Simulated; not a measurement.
Input:
A basis named .json is the Basis Set Exchange file of that set.

Input:
```yaml
crystal:
  periodic: [false, false, false]
  atoms:
    - {symbol: Re, position_ang: [0.06611027, -0.07639622, 0.06696306]}
    - {symbol: O, position_ang: [0.91796332, 0.58469534, -1.26759985]}
    - {symbol: O, position_ang: [-1.53774712, 0.13151920, 0.63982120]}
basis:
  gaussian:
    orbitals: def2-TZVPPD.json
total_charge: 1
magnetization: {spin_polarized: true, initial_magnetization: 2}
correlation: {method: ccsd_t, electrons: outside_noble_gas}
```

Question: What final total energy does it print?

Answer: -227.69182 Eh (CCSD(T)/def2-TZVPPD). The basis has 139 functions.

This state (charge 1, triplet) is run at the relaxed geometry of the species with charge 0 and multiplicity 4.

The program attaches cautions to this result: in a small space of natural orbitals, full CI differs from the method by -0.125 eV. The T1 diagnostic is also large, 0.072.

The reference determinant (-226.92841 Eh) is a saddle point of unrestricted Hartree-Fock, not the lowest solution found (-227.00092 Eh, <S^2> 3.49); the program chose it after a few coupled-cluster cycles on several candidates. It is spin-contaminated: <S^2> is 2.27 against 2.00 for a pure state.
